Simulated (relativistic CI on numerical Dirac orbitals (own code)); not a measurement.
**Radial parameters of Bk LIII**

Calculated at this level of theory: Dirac-Coulomb-Breit CI, KLI orbitals optimised for each configuration, QED by a radiative potential, unscaled Slater integrals (own radial code, finite nucleus).

Slater integrals F^k, G^k are unscaled and averaged over j, outside the closed core [Ar] 3d10; ζ comes from projecting the Hamiltonian with its Breit term on Σ l·s of the shell.

- 4s2.4p6.4d9: ζ(4d) = 232310 cm⁻¹; <r>(4d) = 0.2931, <r^2>(4d) = 0.09844 (bohr units).
- 4s2.4p6.4d8.4f: F^2(4d,4d) = 339690, F^4(4d,4d) = 231250, ζ(4d) = 232090, F^2(4d,4f) = 343540, F^4(4d,4f) = 222610, G^1(4d,4f) = 336830, G^3(4d,4f) = 236890, G^5(4d,4f) = 175470, ζ(4f) = 49327 cm⁻¹; <r>(4d) = 0.2933, <r^2>(4d) = 0.09857, <r>(4f) = 0.2699, <r^2>(4f) = 0.08239 (bohr units).
- 4s2.4p5.4d10: ζ(4p) = 2.0142e+06 cm⁻¹; <r>(4p) = 0.291, <r^2>(4p) = 0.09633 (bohr units).

**Question.** Give the Racah parameters of the d shell in 4s2.4p6.4d8.4f.

**Answer.** B = F²/49 − 5F⁴/441 = 4311 cm⁻¹ and C = 35F⁴/441 = 18353 cm⁻¹.

Averages of the first 10 configurations, taken without configuration mixing, which lowers the lowest level and can move excited configurations by several eV; other configurations of the list can lie among them:

| Configuration | Parity | States | Average energy above the lowest level (eV) |
| --- | --- | --- | --- |
| 4s2.4p6.4d9 | even | 10 | 30.8 |
| 4s2.4p6.4d8.4f | odd | 630 | 386.9 |
| 4s2.4p5.4d10 | odd | 6 | 485.0 |
| 4s2.4p5.4d9.4f | even | 840 | 837.6 |
| 4s.4p6.4d10 | even | 2 | 918.9 |
| 4s.4p6.4d9.4f | odd | 280 | 1271.7 |
| 4s2.4p6.4d8.5s | even | 90 | 959.5 |
| 4s2.4p6.4d7.4f.5s | odd | 3360 | 1314.8 |
| 4s2.4p6.4d8.5p | odd | 270 | 1146.4 |
| 4s2.4p6.4d8.5d | even | 450 | 1343.6 |

Time and hardware: the run behind this took 0.8 s of wall time on one thread of Arm Neoverse V1. The host was shared with other jobs, which can slow a run.
